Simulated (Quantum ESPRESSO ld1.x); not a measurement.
Cf91+, 7 electrons, occupied as [He] 2s2 2p3. All-electron calculation, scalar-relativistic Kohn-Sham, revPBE, spin-unpolarised, spherical densities, point nucleus. Program: ld1.x of Quantum ESPRESSO 7.5. Some entries of the table are withheld. Estimate them.

orbital,occ.,eigenvalue (eV),r(max) (bohr),<r^2> (bohr^2)
1s,2,-147470,0.007175,0.0002159
2s,2,-36525.3,(1),0.003066
2p,3,(2),0.03725,0.002792

Answer. 
(1) 2s r(max) (bohr): 0.04300
(2) 2p eigenvalue (eV): -31628.9

Timing: the run behind this took 0.67 s of wall time on one thread of Intel Xeon at 2.6 GHz. The host was shared, so the time is rough.
